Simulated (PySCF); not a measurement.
Isomers of C7H6O2. Computed with TDDFT PBE0/def2-SVPD, vertical, gas phase, core orbitals frozen in the response (PySCF). Geometries: GFN2-xTB; one conformer of each isolated species. Triplets are in the Tamm–Dancoff approximation.

A. `C#C[C@]1(C)C=C1OC=O`
B. `C=C1C=CC=C1C(=O)O`
C. `CC#C[C@@H]1C=COC1=O`

Lowest singlet levels (six at most, fewer where fewer were computed) with oscillator strengths:

1. 237 nm (f 0.002); 221 nm (f 0.049); 212 nm (f 0.017); 204 nm (f 0.013); 192 nm (f 0.001); 187 nm (f 0.073); T1 4.03 eV
2. 236 nm (f 0.015); 222 nm (f 0.118); 213 nm (f 0.006); 209 nm (f 0.013); 189 nm (f 0.001); 186 nm (f 0.030); T1 4.07 eV
3. 376 nm (f 0.044); 297 nm (f 0.000); 250 nm (f 0.208); 216 nm (f 0.043); 210 nm (f 0.000); 207 nm (f 0.321); T1 2.11 eV

Question: Match each spectrum to its molecule.

Answer: 1 = C, 2 = A, 3 = B.
- A: S1 at 5.26 eV, HOMO→LUMO (71%), HOMO-3→LUMO (19%); Löwdin shares by element: HOMO carbon 76% or more (atoms not listed hold the other 24%); LUMO carbon 44% or more, oxygen 34% (atoms not listed hold the other 22%); HOMO -7.51 and LUMO -1.09 eV.
- B: S1 at 3.30 eV, HOMO→LUMO (98%); Löwdin shares by element: HOMO carbon 77% or more (atoms not listed hold the other 23%); LUMO carbon 63% or more (atoms not listed hold the other 37%); HOMO -6.89 and LUMO -2.64 eV; point group Cs, 2 of its 6 listed states under f = 0.0005.
- C: S1 at 5.24 eV, HOMO→LUMO (45%), HOMO-1→LUMO (28%), HOMO-3→LUMO (15%); Löwdin shares by element: HOMO carbon 66% or more (atoms not listed hold the other 34%); LUMO carbon 51% or more, oxygen 18% or more (atoms not listed hold the other 31%); HOMO -7.41 and LUMO -0.79 eV.
A and C have S1 within 0.03 eV of each other; their strongest listed levels stand at 5.59 eV (f 0.118) and 6.64 eV (f 0.073).

Time and hardware: 3 timed runs behind this (TDDFT PBE0/def2-SVPD; inputs of 15 atoms) needed 47 to 96 s of wall time each, on one thread of various Arm Neoverse and Intel Xeon processors. The hosts were shared with other jobs.
